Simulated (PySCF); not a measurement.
Relativistic terms along the 18-electron series

Hartree-Fock calculated with PySCF 2.14 for the closed shells 1s1/2, 2s1/2, 2p1/2, 2p3/2, 3s1/2, 3p1/2, 3p3/2, each ion in its own even-tempered s, p basis with a Gaussian nucleus. DC is four-component Dirac-Coulomb; Gaunt and Breit enter at first order (for levels, after relaxing the spinors in their mean field); X2C-1e keeps the bare 1/r₁₂; QED is absent.

```json
{"ion": "Cr⁶⁺", "E(DC) (hartree)": "-1040.331", "DC − non-relativistic (hartree)": "-6.500", "X2C-1e − DC (hartree)": "0.1289", "Gaunt (hartree)": "0.3913", "Breit (hartree)": "0.3577"}
{"ion": "Se¹⁶⁺", "E(DC) (hartree)": "-2300.136", "DC − non-relativistic (hartree)": "-29.11", "X2C-1e − DC (hartree)": "0.3971", "Gaunt (hartree)": "1.275", "Breit (hartree)": "1.156"}
{"ion": "Ru²⁶⁺", "E(DC) (hartree)": "-4085.250", "DC − non-relativistic (hartree)": "-87.96", "X2C-1e − DC (hartree)": "0.9044", "Gaunt (hartree)": "3.001", "Breit (hartree)": "2.713"}
{"ion": "I³⁵⁺", "E(DC) (hartree)": "-6164.681", "DC − non-relativistic (hartree)": "-195.8", "X2C-1e − DC (hartree)": "1.638", "Gaunt (hartree)": "5.541", "Breit (hartree)": "5.003"}
{"ion": "Sm⁴⁴⁺", "E(DC) (hartree)": "-8722.913", "DC − non-relativistic (hartree)": "-386.6", "X2C-1e − DC (hartree)": "2.718", "Gaunt (hartree)": "9.291", "Breit (hartree)": "8.385"}
{"ion": "W⁵⁶⁺", "E(DC) (hartree)": "-12951.765", "DC − non-relativistic (hartree)": "-843.0", "X2C-1e − DC (hartree)": "4.884", "Gaunt (hartree)": "16.72", "Breit (hartree)": "15.10"}
{"ion": "Bi⁶⁵⁺", "E(DC) (hartree)": "-16814.768", "DC − non-relativistic (hartree)": "-1415", "X2C-1e − DC (hartree)": "7.268", "Gaunt (hartree)": "24.63", "Breit (hartree)": "22.27"}
{"ion": "Bk⁷⁹⁺", "E(DC) (hartree)": "-24241.362", "DC − non-relativistic (hartree)": "-2935", "X2C-1e − DC (hartree)": "13.02", "Gaunt (hartree)": "42.36", "Breit (hartree)": "38.43"}
{"ion": "Sg⁸⁸⁺", "E(DC) (hartree)": "-30154.545", "DC − non-relativistic (hartree)": "-4546", "X2C-1e − DC (hartree)": "18.88", "Gaunt (hartree)": "58.57", "Breit (hartree)": "53.29"}
```

Problem. With what power of Z does each term grow between Z = 34 and Z = 106?

Solution. DC − non-relativistic: 4.44; X2C-1e − DC: 3.40; Gaunt: 3.37; Breit: 3.37. One-electron relativistic terms scale as Z⁴α² at low Z and faster as Zα grows; two-electron ones (picture change, Gaunt, Breit) as Z³α².

Time and hardware: 9 timed runs behind this took 63 s to 2.5 min of wall time each (median 2.1 min), on one thread of various Arm Neoverse and Intel Xeon processors. The hosts were shared with other jobs, which can slow a run.
